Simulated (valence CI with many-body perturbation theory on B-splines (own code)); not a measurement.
## Level structure of Rg6+

Calculated by configuration interaction combined with many-body perturbation theory (CI+MBPT): five valence electrons over a frozen Dirac-Fock core [Rn] 5f14, a basis of 7 s, 7 p, 8 d, 6 f, 4 g, 1 h functions for each j, with the one-electron correlation potential Σ1 (screened to all orders), the two-electron term Σ2, the three-electron term Σ3, Breit, model QED; selected single and double excitations, second order for the rest, scaled by the run's own slope (own B-spline code, finite nucleus).

No measured levels were compared; by estimate terms of the open shell hold to 2 to 4 % of their energy, and close levels can change places; different configurations can be misplaced against each other by 1,000 to 8,000 cm⁻¹. Core correlation moves these levels by up to 13000 cm⁻¹, and in measured spectra 5 to 20 % of such shifts remained as error; rates that hang on mixing are uncertain with them. Among the levels kept, up to 900 cm⁻¹ of a level comes from second order outside the variational space, and about a tenth of that is noise between levels of different J, which matters for small intervals. Only levels of the ground parity were solved; by the run's estimate the other parity begins above the list, which can be wrong where configurations are misplaced. The start configuration was taken from a lighter ion of the sequence.

Levels 1 to 45 of 49, with energies above the lowest level, (6d3/2^4 6d5/2) J=5/2. "Leading %" is the weight of the configuration and term that name the level; weights of strongly mixed levels are sums over their largest components and can fall short. In the jj column 3d3/2^4 stands for four electrons in 3d with j = 3/2.

| No. | Configuration | Term | J | E (eV) | Leading % | Leading jj | Second component |
| --- | --- | --- | --- | --- | --- | --- | --- |
| 1 | 6d⁵ | ⁴P | 5/2 | 0.000 | 30 | 6d3/2^4 6d5/2 (81 %) | 26 % 6d⁵ ⁶S |
| 2 | 6d⁵ | ⁶S | 5/2 | 2.458 | 36 | 6d3/2^3 6d5/2^2 (74 %) | 24 % 6d⁵ ²F |
| 3 | 6d⁵ | ⁴G | 7/2 | 3.798 | 37 | 6d3/2^3 6d5/2^2 (96 %) | 22 % 6d⁵ ⁴D |
| 4 | 6d⁵ | ⁴D | 3/2 | 3.819 | 42 | 6d3/2^3 6d5/2^2 (91 %) | 32 % 6d⁵ ⁴P |
| 5 | 6d⁵ | ⁴G | 11/2 | 4.194 | 43 | 6d3/2^3 6d5/2^2 (94 %) | 36 % 6d⁵ ²H |
| 6 | 6d⁵ | ⁴P | 1/2 | 4.198 | 35 | 6d3/2^3 6d5/2^2 (56 %) | 16 % 6d⁵ ²S |
| 7 | 6d⁵ | ⁴G | 9/2 | 4.489 | 41 | 6d3/2^3 6d5/2^2 (89 %) | 22 % 6d⁵ ²G |
| 8 | 6d⁵ | ⁴D | 5/2 | 4.503 | 37 | 6d3/2^3 6d5/2^2 (79 %) | 20 % 6d⁵ ²D |
| 9 | 6d⁵ | ²F | 7/2 | 5.285 | 34 | 6d3/2^3 6d5/2^2 (88 %) | 27 % 6d⁵ ²G |
| 10 | 6d⁴7s | ⁶D | 1/2 | 6.068 | 34 | 6d3/2^4 7s (50 %) | 28 % 6d⁴7s ⁴P |
| 11 | 6d⁵ | ²D | 5/2 | 6.185 | 33 | 6d3/2^2 6d5/2^3 (73 %) | 22 % 6d⁵ ⁴G |
| 12 | 6d⁵ | ²D | 3/2 | 6.258 | 53 | 6d3/2^3 6d5/2^2 (65 %) | 20 % 6d⁵ ⁴F |
| 13 | 6d⁵ | ⁴D | 7/2 | 6.918 | 48 | 6d3/2^2 6d5/2^3 (90 %) | 32 % 6d⁵ ⁴G |
| 14 | 6d⁵ | ⁴D | 1/2 | 7.281 | 55 | 6d3/2^2 6d5/2^3 (80 %) | 18 % 6d⁵ ⁴P |
| 15 | 6d⁵ | ⁴G | 9/2 | 7.289 | 48 | 6d3/2^2 6d5/2^3 (84 %) | 36 % 6d⁵ ²G |
| 16 | 6d⁵ | ²I | 11/2 | 7.293 | 53 | 6d3/2^2 6d5/2^3 (94 %) | 42 % 6d⁵ ⁴G |
| 17 | 6d⁵ | ⁴P | 3/2 | 7.450 | 30 | 6d3/2^2 6d5/2^3 (59 %) | 25 % 6d⁵ ⁴F |
| 18 | 6d⁵ | ²F | 5/2 | 7.743 | 42 | 6d3/2^2 6d5/2^3 (84 %) | 20 % 6d⁵ ⁴D |
| 19 | 6d⁵ | ²I | 13/2 | 7.997 | 99 | 6d3/2^2 6d5/2^3 (99 %) |  |
| 20 | 6d⁴7s | ⁶D | 3/2 | 8.150 | 50 | 6d3/2^3 6d5/2 7s (57 %) | 17 % 6d⁵ ⁴P |
| 21 | 6d⁵ | ²G | 7/2 | 8.470 | 46 | 6d3/2^2 6d5/2^3 (84 %) | 36 % 6d⁵ ²F |
| 22 | 6d⁵ | ⁴F | 5/2 | 8.628 | 52 | 6d3/2^2 6d5/2^3 (72 %) | 16 % 6d⁵ ²D |
| 23 | 6d⁵ | ²H | 9/2 | 8.683 | 49 | 6d3/2^2 6d5/2^3 (94 %) | 44 % 6d⁵ ⁴F |
| 24 | 6d⁵ | ²S | 1/2 | 9.083 | 26 | 6d3/2^2 6d5/2^3 (51 %) | 22 % 6d⁵ ⁴P |
| 25 | 6d⁵ | ²D | 3/2 | 9.152 | 80 | 6d3/2^2 6d5/2^3 (59 %) | 5 % 6d⁵ ⁴P |
| 26 | 6d⁴7s | ⁶D | 5/2 | 9.241 | 56 | 6d3/2^3 6d5/2 7s (43 %) | 11 % 6d⁵ ⁴F |
| 27 | 6d⁵ | ²G | 7/2 | 9.349 | 39 | 6d3/2^2 6d5/2^3 (78 %) | 26 % 6d⁵ ²F |
| 28 | 6d⁴7s | ⁶D | 7/2 | 9.764 | 42 | 6d3/2^3 6d5/2 7s (66 %) | 21 % 6d⁴7s ⁴F |
| 29 | 6d⁴7s | ⁴F | 9/2 | 9.773 | 26 | 6d3/2^3 6d5/2 7s (63 %) | 19 % 6d⁴7s ⁶D |
| 30 | 6d⁴7s | ²P | 1/2 | 10.253 | 22 | 6d3/2^3 6d5/2 7s (46 %) | 21 % 6d⁴7s ⁴D |
| 31 | 6d⁵ | ²G | 9/2 | 10.599 | 51 | 6d3/2^2 6d5/2^3 (70 %) | 14 % 6d⁵ ⁴F |
| 32 | 6d⁵ | ⁴P | 5/2 | 10.614 | 32 | 6d3/2 6d5/2^4 (77 %) | 21 % 6d⁵ ²F |
| 33 | 6d⁵ | ²D | 3/2 | 10.823 | 16 | 6d3/2^3 6d5/2 7s (53 %) | 15 % 6d⁴7s ⁴D |
| 34 | 6d⁴7s | ⁴H | 7/2 | 10.970 | 35 | 6d3/2^3 6d5/2 7s (63 %) | 13 % 6d⁴7s ²G |
| 35 | 6d⁴7s | ⁴G | 5/2 | 11.274 | 28 | 6d3/2^3 6d5/2 7s (66 %) | 13 % 6d⁵ ²D |
| 36 | 6d⁵ | ²F | 7/2 | 11.442 | 31 | 6d3/2 6d5/2^4 (86 %) | 25 % 6d⁵ ⁴F |
| 37 | 6d⁵ | ²D | 3/2 | 11.612 | 32 | 6d3/2 6d5/2^4 (69 %) | 27 % 6d⁵ ⁴D |
| 38 | 6d⁵ | ²D | 5/2 | 11.775 | 33 | 6d3/2^2 6d5/2^3 (28 %) | 16 % 6d⁵ ²F |
| 39 | 6d⁵ | ²H | 11/2 | 11.968 | 55 | 6d3/2 6d5/2^4 (90 %) | 25 % 6d⁵ ²I |
| 40 | 6d⁵ | ²P | 3/2 | 12.127 | 57 | 6d3/2^2 6d5/2^3 (62 %) | 11 % 6d⁵ ²D |
| 41 | 6d⁵ | ²G | 9/2 | 12.292 | 24 | 6d3/2 6d5/2^4 (44 %) | 18 % 6d⁴7s ⁴H |
| 42 | 6d⁵ | ²G | 9/2 | 12.455 | 27 | 6d3/2^2 6d5/2^2 7s (51 %) | 20 % 6d⁴7s ⁴H |
| 43 | 6d⁴7s | ⁴P | 1/2 | 12.651 | 32 | 6d3/2^2 6d5/2^2 7s (75 %) | 25 % 6d⁴7s ⁶D |
| 44 | 6d⁴7s | ⁴G | 7/2 | 12.825 | 19 | 6d3/2^2 6d5/2^2 7s (38 %) | 16 % 6d⁵ ²F |
| 45 | 6d⁵ | ²D | 5/2 | 12.855 | 39 | 6d3/2 6d5/2^4 (42 %) | 9 % 6d⁴7s ²D |

Where two levels of one J and parity lie close, their mixing, g and order are uncertain.

The ionisation energy to 6d⁴ ³P0 of the next ion comes out as 82.327 eV. All 49 levels together are meant to be complete up to 13.572 eV.

Timing: the calculation behind this took 11 min of wall time on one thread of Intel Xeon at 2.3 GHz. The host was shared with other jobs, which can slow a run.
